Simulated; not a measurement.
Ba V, 52 electrons, occupied as [Kr] 4d10 5s2 5p3.75 4f0.25 (fractional occupations, a model configuration).

Method: Dirac Kohn-Sham, SOGGA, spin-unpolarised, spherical densities, finite nucleus; open shells are shared between the two j in proportion to 2j + 1; Fermi nuclear charge, rms radius 4.8378 fm; computed with a radial shooting solver on a logarithmic mesh with Libxc functionals.

Energy parts (hartree):
total: -8131.5368
kinetic: 8679.6239
electron-nucleus: -19706.1747
Hartree: 3088.3964
exchange-correlation: -193.3823

Orbitals (lengths in bohr, moments of r in powers of bohr; <r^-3> diverges for s and p1/2; r(90%) holds 90 % of the orbital's charge):
orbital,occ.,eigenvalue (hartree),<r^-3>,r(90%),<r>,<r^2>,small-component weight
1s1/2,2,-1368.845,-,0.0461,0.02559,0.0008890,4.28e-02
2s1/2,2,-217.5003,-,0.170,0.1093,0.01416,9.23e-03
2p1/2,2,-205.0031,-,0.151,0.09195,0.01041,9.27e-03
2p3/2,4,-190.9835,6292,0.159,0.09794,0.01168,8.75e-03
3s1/2,2,-47.02321,-,0.429,0.2918,0.09740,2.79e-03
3p1/2,2,-41.77305,-,0.423,0.2816,0.09217,2.73e-03
3p3/2,4,-39.06289,1246,0.440,0.2935,0.09991,2.59e-03
3d3/2,4,-29.83912,202.6,0.415,0.2644,0.08262,2.47e-03
3d5/2,6,-29.26108,185.5,0.420,0.2681,0.08483,2.43e-03
4s1/2,2,-10.35167,-,0.969,0.6740,0.5128,8.42e-04
4p1/2,2,-8.44238,-,1.02,0.6968,0.5524,7.78e-04
4p3/2,4,-7.87599,261.2,1.05,0.7240,0.5962,7.32e-04
4d3/2,4,-4.75389,34.49,1.20,0.7932,0.7304,5.92e-04
4d5/2,6,-4.65742,31.31,1.21,0.8030,0.7485,5.80e-04
4f5/2,0.107143,-1.28096,3.104,2.06,1.211,1.862,2.72e-04
4f7/2,0.142857,-1.27282,3.030,2.08,1.219,1.888,2.68e-04
5s1/2,2,-2.56234,-,2.25,1.579,2.785,1.94e-04
5p1/2,1.25,-2.03118,-,2.50,1.740,3.393,1.61e-04
5p3/2,2.5,-1.94007,42.16,2.58,1.802,3.639,1.52e-04
5d3/2,0,-1.19205,4.194,3.35,2.298,5.965,9.71e-05
5d5/2,0,-1.18037,3.835,3.38,2.320,6.076,9.58e-05
6s1/2,0,-1.00427,-,4.58,3.277,11.92,6.04e-05
6p1/2,0,-0.83700,-,5.12,3.650,14.83,5.10e-05
6p3/2,0,-0.81279,11.33,5.25,3.747,15.62,4.90e-05

The highest occupied level is 4f7/2 at -34.635 eV. Summed over all electrons, <r^2> = 33.02 bohr^2, which gives a Langevin (diamagnetic) susceptibility term of -26.2 x 10^-6 cm^3/mol. The electron density at the nucleus is 3.223e+05 e/bohr^3. The density falls to 0.001 e/bohr^3 at r = 3.39 bohr.

Timing: the run behind this needed 0.22 s (wall time) on one thread (processor not recorded).
